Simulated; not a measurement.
Relaxed structures of C2H5BO, singlet (PBE0-D4/def2-TZVP; forces vanish, vibrations not checked; lower isomers may exist, and structures with a doubtful reference or unclear bonds are left out; Å). Computed with an electronic-structure code (basis: def2-TZVPP); correlated methods freeze the cores.

Q: Rank them by CCSD(T) energy, lowest first, and give each one's height above the lowest. Links in brackets join atoms within 1.22 times the sum of their covalent radii (1.1 for two metals). (To be estimated.)
A.
C₂H₅BO ([CH2][BH][CH][OH])
```
9
angstrom
C 1.0619 1.1296 -0.1754
C -0.2516 -0.8905 0.3082
B -0.2437 0.4914 -0.2814
O -1.2742 -1.7089 0.3617
H 1.9087 0.6250 0.2872
H 1.3048 2.1278 -0.5323
H -1.2501 0.9417 -0.7666
H 0.6240 -1.3562 0.7622
H -2.0369 -1.2729 -0.0466
```
B.
a complex of BHO ([BH][O]) + C₂H₄ (C=C)
```
9
angstrom
C 0.9785 1.1612 -0.1526
C 0.4702 0.5175 -1.1926
B -0.5558 -1.3858 1.3308
O -1.5887 -0.7912 1.4679
H 2.0409 1.3658 -0.0727
H 0.3471 1.5167 0.6547
H -0.5944 0.3244 -1.2713
H 0.4373 -1.9990 1.2245
H 1.0951 0.1678 -2.0076
```
C.
C₂H₅BO ([CH2][CH][BH][OH])
```
9
angstrom
C 1.0247 1.1427 -0.1913
C -0.1218 0.4627 -0.2348
B -0.2235 -0.9692 0.3493
O -1.3652 -1.6995 0.3324
H 1.9125 0.7038 0.2557
H 1.1313 2.1474 -0.5901
H -0.9839 0.9496 -0.6948
H 0.7318 -1.4940 0.8504
H -2.1059 -1.2435 -0.0769
```

A: Computed: C (0.0 kJ/mol), B (57.8 kJ/mol), A (258.3 kJ/mol). Heights count from the lowest.

The T1 diagnostic stays at or below 0.020. The restricted Hartree–Fock reference is unstable towards an unrestricted one at one or more of these structures. A large double-excitation amplitude points to some diradical character; no triplet was computed.

For scale, one of the runs: CCSD(T)/def2-TZVPP, 194 basis functions, launched by `dft run in.yaml --threads 2 --pin off --events-out ev --progress --plain --max-ram 4352MiB`. The run took 58 s on 2 CPU threads of an Arm Neoverse V1 (shared host), with 2.3 GiB of host memory at its peak.
